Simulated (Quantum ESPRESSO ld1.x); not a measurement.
Am35+, 60 electrons, occupied as [Kr] 4d10 4f14. All-electron calculation, scalar-relativistic Kohn-Sham, LDA (Slater exchange, VWN5 correlation), spin-polarised, spherical densities, point nucleus. Program: ld1.x of Quantum ESPRESSO 7.5.

X-ray form factor f0, the Fourier transform of the density (f0(0) = 60):

sin(theta)/lambda (1/angstrom)  f0 (electrons)
0.05                                    59.922
0.1                                     59.689
0.15                                    59.302
0.2                                     58.768
0.25                                    58.091
0.3                                     57.280
0.4                                     55.287
0.5                                     52.874
0.6                                     50.134
0.8                                     44.081
1                                       37.894
1.25                                    30.870
1.5                                     25.217
2                                       18.161

Run time: the run behind this took 0.88 s (wall time) on one thread (processor not recorded).
